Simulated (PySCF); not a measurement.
Al(NHMe2)F3, C2H7AlF3N.
SMILES: `C[NH](C)->[Al]([F])([F])[F]`

Level of theory: PBE0-D3(BJ)/def2-SVP geometry optimisation, gas phase (PySCF 2.14.0).

Masses are those of the commonest isotopes; rigid-rotor values at the optimised geometry. 

(1) What are A, B and C (cm⁻¹)?

(2) What kind of rotor is it?

(3) What does the inertial defect say?

(4) Give the other two planar moments, Paa and Pbb, and the rms extents of the mass along the axes.

(5) Give the coordinates in the principal-axis frame, origin at the centre of mass.

(6) Where do the levels up to J = 4 lie, in cm⁻¹?

(7) Which types of transition are allowed, and where do some lines up to J = 3 fall?

Results:

(1) Ia = 208.37, Ib = 288.02, Ic = 337.15 u·Å²; 505379 MHz·u·Å²/I gives 2425, 1755 and 1499 MHz, that is A = 0.08090, B = 0.05853, C = 0.05000 cm⁻¹.

(2) An asymmetric top: κ = (2 × 1755 − 2425 − 1499)/(2425 − 1499) = -0.45.

(3) Not planar: Δ = Ic − Ia − Ib = -159.24 u·Å². For a rigid frame Δ = −2 Σ m c², so Σ m c² = 79.62 u·Å² lies off the ab plane: 5.31 from hydrogen and 74.31 from heavier atoms. The atom farthest from that plane is 1.71 Å away.

(4) Paa = Σ m a² = (Ib + Ic − Ia)/2 = 208.40 and Pbb = Σ m b² = (Ia + Ic − Ib)/2 = 128.75 u·Å². With the mass M = 129.03 u, the rms extents √(P/M) along a, b and c are 1.27, 1.00, 0.79 Å.

(5) The sense of each axis is arbitrary; atoms in the order of the calculation.
```
atom  mass (u)   a (Å)   b (Å)   c (Å)
 Al1    26.982  -0.693   0.000   0.051
  N2    14.003   1.209  -0.004  -0.536
  C3    12.000   1.861  -1.235  -0.065
  C4    12.000   1.860   1.226  -0.063
  H5     1.008   1.206  -0.002  -1.558
  H6     1.008   1.328  -2.098  -0.485
  H7     1.008   1.773  -1.274   1.029
  H8     1.008   2.923  -1.267  -0.352
  H9     1.008   2.921   1.263  -0.358
 H10     1.008   1.322   2.090  -0.474
 H11     1.008   1.781   1.259   1.032
 F12    18.998  -1.257  -1.424  -0.615
 F13    18.998  -1.241   1.425  -0.628
 F14    18.998  -0.463   0.009   1.708
```

(6) Above 0(0,0):
J = 1: 1(0,1) 0.1085, 1(1,1) 0.1309, 1(1,0) 0.1394
J = 2: 2(0,2) 0.3236, 2(1,2) 0.3394, 2(1,1) 0.3650, 2(2,1) 0.4321, 2(2,0) 0.4341
J = 3: 3(0,3) 0.6418, 3(1,3) 0.6511, 3(1,2) 0.7020, 3(2,2) 0.7577, 3(2,1) 0.7671, 3(3,1) 0.8921, 3(3,0) 0.8924
J = 4: 4(0,4) 1.0602, 4(1,4) 1.0649, 4(1,3) 1.1481, 4(2,3) 1.1903, 4(2,2) 1.2153, 4(3,2) 1.3294, 4(3,1) 1.3315, 4(4,1) 1.5131, 4(4,0) 1.5131

(7) The dipole components are |μa| = 6.01 D, |μb| = 0.00 D, |μc| = 1.66 D; the mirror of this Cs structure is the ac plane, so μb vanishes by symmetry (the 0.02 D computed is a residue) and there are no b-type lines. The squared components, which scale the intensities, stand as 1.00 : 0.08 (a : c). Some lines, for components of 0.1 D or more:

```json
{"type": "a", "branch": "Q", "J(Ka,Kc)": "3(1,2) ← 3(1,3)", "MHz": "1525", "lower level (cm⁻¹)": "0.651"}
{"type": "c", "branch": "Q", "J(Ka,Kc)": "3(2,2) ← 3(1,2)", "MHz": "1672", "lower level (cm⁻¹)": "0.702"}
{"type": "c", "branch": "Q", "J(Ka,Kc)": "2(2,1) ← 2(1,1)", "MHz": "2012", "lower level (cm⁻¹)": "0.365"}
{"type": "a", "branch": "R", "J(Ka,Kc)": "1(0,1) ← 0(0,0)", "MHz": "3254", "lower level (cm⁻¹)": "0.000"}
{"type": "c", "branch": "Q", "J(Ka,Kc)": "3(3,1) ← 3(2,1)", "MHz": "3745", "lower level (cm⁻¹)": "0.767"}
{"type": "c", "branch": "R", "J(Ka,Kc)": "1(1,0) ← 0(0,0)", "MHz": "4180", "lower level (cm⁻¹)": "0.000"}
{"type": "a", "branch": "R", "J(Ka,Kc)": "2(1,2) ← 1(1,1)", "MHz": "6252", "lower level (cm⁻¹)": "0.131"}
{"type": "a", "branch": "R", "J(Ka,Kc)": "2(0,2) ← 1(0,1)", "MHz": "6447", "lower level (cm⁻¹)": "0.109"}
{"type": "a", "branch": "R", "J(Ka,Kc)": "2(1,1) ← 1(1,0)", "MHz": "6763", "lower level (cm⁻¹)": "0.139"}
{"type": "c", "branch": "R", "J(Ka,Kc)": "2(1,1) ← 1(0,1)", "MHz": "7689", "lower level (cm⁻¹)": "0.109"}
{"type": "c", "branch": "R", "J(Ka,Kc)": "2(2,0) ← 1(1,0)", "MHz": "8835", "lower level (cm⁻¹)": "0.139"}
{"type": "a", "branch": "R", "J(Ka,Kc)": "3(0,3) ← 2(0,2)", "MHz": "9539", "lower level (cm⁻¹)": "0.324"}
{"type": "a", "branch": "R", "J(Ka,Kc)": "3(2,1) ← 2(2,0)", "MHz": "9983", "lower level (cm⁻¹)": "0.434"}
{"type": "c", "branch": "R", "J(Ka,Kc)": "3(3,0) ← 2(2,0)", "MHz": "13737", "lower level (cm⁻¹)": "0.434"}
{"type": "c", "branch": "R", "J(Ka,Kc)": "3(3,1) ← 2(2,1)", "MHz": "13788", "lower level (cm⁻¹)": "0.432"}
```

Stationary, but not proved a minimum. Zero-point vibration and centrifugal distortion are left out. A rigid rotor knows nothing of internal rotation, which can split or shift real lines. Quadrupole hyperfine structure (14N, 27Al) is left out.

Timing: the PBE0-D3(BJ)/def2-SVP geometry optimisation behind this (14 atoms in its input) took 3.1 min of wall time on one thread of Intel Xeon at 2.7 GHz, with a peak memory of 0.58 GiB. The host was shared with other jobs.
